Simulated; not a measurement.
The same path of CH$_{5}$NSn (8 atoms, charge 0, multiplicity 1) was run 3 times with different band settings. Lost on the way: Sn3–H8. Made: C1–Sn3, N2–H8.

The calculation used RKS PBE0-D4/def2-SVP.

Relaxed end points:

```xyz
8
Properties=species:S:1:pos:R:3
C -1.105 0.708 -0.729
N -0.286 0.250 0.121
Sn 1.404 -1.369 -0.209
H -1.857 1.473 -0.486
H -1.068 0.328 -1.760
H -0.372 0.643 1.061
H 2.464 -0.141 0.538
H 0.912 -1.949 1.408
```

```xyz
8
Properties=species:S:1:pos:R:3
C -0.434 0.350 -0.594
N -0.250 -0.110 0.796
Sn 0.768 -1.518 -0.795
H -1.486 0.298 -0.898
H -0.019 1.347 -0.777
H -1.101 -0.321 1.311
H 2.250 -0.575 -0.457
H 0.363 0.472 1.359
```

Common settings: movable images 7; climbing image yes; spring 5.0 eV/Å²; start path through a guess of the saddle point; force threshold 0.05 eV/Å; end points relaxed.

| run | optimiser | iteration limit | largest step |
| --- | --- | --- | --- |
| 1 | quadratic models (default) | 37 | default |
| 2 | quadratic models (default) | 6 | default |
| 3 | lbfgs | 54 | 0.5 Å |

(1) What does each run give, and how far can it be trusted?

Results:

(1) Run 1: converged after 15 iterations, highest image 1.258 eV above the first end. A vibrational analysis at the climbing image gives one clearly imaginary mode, 1097i cm⁻¹: a first-order saddle point.
Run 2: not converged after 6 iterations, highest image 1.109 eV above the first end. The band didn't meet its force threshold, so its energies are provisional: the largest band force was still 1.05 eV/Å, and over the last iterations the top moved between 1.11 and 1.35 eV.
Run 3: not converged after 54 iterations, highest image 1.269 eV above the first end. The band didn't meet its force threshold, so its energies are provisional: the largest band force was still 0.11 eV/Å, and over the last iterations the top stayed at 1.27 eV.
The orbitals stay closed-shell, which can raise the energy where a bond breaks towards radicals; this wasn't checked here.

Run times: 6 timed runs behind this (2 unconverged or failed) lasted 40 s to 14 min of wall time each (median 2 min), on one thread of Intel Xeon 6975P-C (Granite Rapids). Of these: PBE0-D4/def2-SVP relaxation (2 runs, 8 atoms), 40 s to 1.8 min each; PBE0-D4/def2-SVP vibrational analysis, 78 s; PBE0-D4/def2-SVP path search (8 atoms), 5.3 min. Launch command: `dft run input.yaml --threads 1 --pin off --max-ram 2048MiB --backend cpu --events-out ev --progress --plain --runs-dir out`. Each time covers all that its run computed. The hosts were shared, so the times are rough. The program was a development build.
